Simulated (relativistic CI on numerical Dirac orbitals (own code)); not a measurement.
# Level scheme of Lv⁴¹⁺

Method of calculation: Dirac-Coulomb-Breit CI, KLI orbitals optimised for each configuration, QED by a radiative potential, unscaled Slater integrals (own radial code, finite nucleus).

Configurations in the expansion (outside the closed core [Kr] 4d10): 4f14.5s2.5p6.5d7, 4f14.5s2.5p6.5d6.5f, 4f14.5s2.5p5.5d8, 4f14.5s2.5p6.5d6.5g, 4f14.5s2.5p6.5d6.6s, 4f14.5s2.5p5.5d7.5f, 4f14.5s.5p6.5d8, 4f14.5s2.5p6.5d5.5f.6s, 4f14.5s2.5p6.5d6.6p, 4f14.5s2.5p5.5d7.5g, 4f14.5s.5p6.5d7.5f, 4f14.5s2.5p6.5d5.6s.6p, 4f14.5s2.5p5.5d7.6s, 4f13.5s2.5p6.5d8, 4f14.5s2.5p6.5d5.6s2, 4f14.5s2.5p6.5d4.5f.6s2, 4f14.5s2.5p6.5d4.5g.6s2, 4f14.5s2.5p5.5d5.5f.6s2, 4f14.5p6.5d9, 4f14.5p5.5d10, 4f14.5p5.5d9.5f. Double excitations out of closed p, d and f shells are left out; levels of such configurations are missing from the list, as are those of other unlisted configurations, and high levels can miss mixing partners. These lack a partner that the ground configuration has and come out too high: 4f14.5s2.5p5.5d7.5g, 4f14.5s2.5p5.5d7.6s, 4f13.5s2.5p6.5d8.

The lowest level is 4f14.5s2.5p6.5d7 4F_9/2, with 53 % of that term; Hund's rules for 4f14.5s2.5p6.5d7 give 4F with J = 9/2, in agreement.

| No. | Configuration | Term | J | E (cm⁻¹) | % | Next component (%) |
| --- | --- | --- | --- | --- | --- | --- |
| 1 | 4f14.5s2.5p6.5d7 | 4F | 9/2 | 0 | 53 | 39 2G |
| 2 | 4f14.5s2.5p6.5d7 | 2P | 3/2 | 36543 | 49 | 29 2D |
| 3 | 4f14.5s2.5p6.5d7 | 2D | 5/2 | 63413 | 52 | 22 4P |
| 4 | 4f14.5s2.5p6.5d7 | 4F | 7/2 | 375553 | 82 | 16 2G |
| 5 | 4f14.5s2.5p6.5d7 | 4F | 9/2 | 394841 | 40 | 37 2H |
| 6 | 4f14.5s2.5p6.5d7 | 4P | 3/2 | 404479 | 38 | 32 2D |
| 7 | 4f14.5s2.5p6.5d7 | 4P | 5/2 | 409101 | 56 | 20 2D |
| 8 | 4f14.5s2.5p6.5d7 | 2P | 1/2 | 414245 | 51 | 49 4P |
| 9 | 4f14.5s2.5p6.5d7 | 2H | 11/2 | 419518 | 99 | 1 4f14.5s2.5p5.5d7.5f 2H |
| 10 | 4f14.5s2.5p6.5d7 | 2F | 7/2 | 440271 | 61 | 36 2G |
| 11 | 4f14.5s2.5p6.5d7 | 2F | 5/2 | 448292 | 55 | 36 2D |
| 12 | 4f14.5s2.5p6.5d7 | 2D | 3/2 | 507972 | 88 | 7 2P |
| 13 | 4f14.5s2.5p6.5d7 | 4F | 5/2 | 773044 | 68 | 27 2D |
| 14 | 4f14.5s2.5p6.5d7 | 4P | 3/2 | 783946 | 37 | 36 4F |
| 15 | 4f14.5s2.5p6.5d7 | 2H | 9/2 | 800112 | 55 | 38 2G |
| 16 | 4f14.5s2.5p6.5d7 | 4P | 1/2 | 801429 | 51 | 49 2P |
| 17 | 4f14.5s2.5p6.5d7 | 2G | 7/2 | 806307 | 47 | 37 2F |
| 18 | 4f14.5s2.5p6.5d7 | 2D | 5/2 | 877862 | 64 | 22 2F |
| 19 | 4f14.5s2.5p6.5d7 | 2D | 3/2 | 1193616 | 50 | 28 4F |
| 20 | 5d6(3F).5f | 4G° | 9/2 | 1787673 | 21 | 18 2H° |
| 21 | 5d6(3F).5f | 4F° | 7/2 | 1802028 | 19 | 15 2F° |
| 22 | 5d6(3F).5f | 4H° | 11/2 | 1808705 | 21 | 17 4G° |
| 23 | 5d6(3F).5f | 4D° | 5/2 | 1816323 | 19 | 18 4F° |
| 24 | 5d6(3P).5f | 4D° | 1/2 | 1819837 | 51 | 27 2P° |
| 25 | 5d6(3P).5f | 4D° | 3/2 | 1822005 | 27 | 21 4F° |
| 26 | 5d6(1D).5f | 2F° | 5/2 | 1832606 | 22 | 21 4F° |
| 27 | 5d6(3F).5f | 4P° | 3/2 | 1833060 | 18 | 14 2P° |
| 28 | 5d6(3F).5f | 2I° | 13/2 | 1836209 | 22 | 20 4H° |
| 29 | 5d6(1D).5f | 2H° | 9/2 | 1850514 | 22 | 22 2G° |
| 30 | 5p5.5d8(3F) | 4G° | 11/2 | 1854318 | 79 | 12 2H° |
| 31 | 5d6(1D).5f | 2G° | 7/2 | 1859516 | 20 | 19 4F° |
| 32 | 5p5.5d8(3F) | 4F° | 9/2 | 1863212 | 36 | 23 2G° |
| 33 | 5p5.5d8(1D) | 2D° | 5/2 | 1866799 | 45 | 14 2F° |
| 34 | 5p5.5d8(1D) | 2P° | 1/2 | 1873908 | 30 | 18 4f14.5s2.5p6.5d6.5f 2P° |
| 35 | 5p5.5d8(1D) | 2F° | 7/2 | 1881423 | 39 | 33 4D° |
| 36 | 5d6(1S).5f | 2F° | 5/2 | 1912183 | 32 | 25 4G° |
| 37 | 5d6(3F).5f | 4H° | 13/2 | 1915538 | 38 | 25 2I° |
| 38 | 5d6(1D).5f | 2F° | 7/2 | 1916337 | 20 | 16 4f14.5s2.5p5.5d8 2F° |
| 39 | 5d6(3P).5f | 2D° | 3/2 | 1923090 | 24 | 16 2P° |
| 40 | 5d6(3F).5f | 4I° | 15/2 | 1927177 | 43 | 26 6H° |
| 41 | 5d6(3P).5f | 4G° | 11/2 | 1956021 | 36 | 22 2H° |
| 42 | 5d6(3P).5f | 4F° | 9/2 | 1959981 | 32 | 26 2G° |
| 43 | 5p5.5d8(3F) | 2D° | 5/2 | 1971999 | 34 | 11 4f14.5s2.5p6.5d6.5f 2D° |
| 44 | 5p5.5d8(3P) | 4D° | 7/2 | 1978343 | 24 | 19 2F° |
| 45 | 5p5.5d8(1S) | 2P° | 3/2 | 1988612 | 48 | 13 4D° |

Energies count from the lowest computed level; ° marks odd parity. Percentages are summed over parent terms; the parents shown are those of the largest component, closed shells are left out there.

The mean weight of the leading LS term, summed over parents, in these 45 levels is 43 %, and that of the leading jj configuration (from the same eigenvectors) 91 %, so jj coupling describes them better and the LS labels are nominal.

At this charge energies of transitions that change n are usually good to better than 1 %, and those within a shell (Δn = 0) to a few per cent.

LS names give the leading component of a level, which can be under half, so a name can repeat, a term be missing and a line seem to break the LS rules.

The run behind this took 14 s (wall time) on one thread of Intel Xeon Platinum 8259CL (Skylake/Cascade Lake). The host was shared with other jobs, which can slow a run.
